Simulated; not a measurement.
Predict a relaxed structure of C₂₃⁺ (the lowest doublet isomer of a short search), charge 1, doublet, at PBE-D4/def2-SVP.


```xyz
23

C    -1.030   -3.119   -1.046
C    -1.103    1.014   -0.300
C    -0.132    3.396    0.578
C    -1.970    2.203   -0.451
C    -0.075   -1.148   -0.263
C    -2.398   -1.130   -1.266
C    -3.533   -0.364   -1.613
C     2.082    2.238    1.343
C     3.026    1.440    1.612
C     3.420   -2.097    1.119
C     3.817   -0.914    1.520
C    -2.072   -2.507   -1.383
C    -1.276    3.328    0.064
C     0.796    2.348    0.788
C    -1.291   -0.420   -0.654
C     0.144   -2.614   -0.441
C     3.778    0.350    1.743
C     2.453   -2.763    0.555
C    -3.232    2.044   -1.026
C     1.346   -3.118   -0.002
C     0.760   -0.196    0.281
C    -3.702    0.899   -1.446
C     0.194    1.130    0.288
```
Point group Cs (tolerance 0.1 Å). This is one stationary point.

The charge 1 doublet is spin-contaminated (final ⟨S²⟩ up to 2.25, 0.75 for a pure state). The structure comes from a short search, and lower isomers may exist.

The PBE-D4/def2-SVP relaxation behind this (23 atoms in its input) took 2.1 min of wall time on one NVIDIA H100 GPU, with 2 threads of AMD EPYC 7R13. The host and GPU were shared, so the time is rough. The program was a development build.
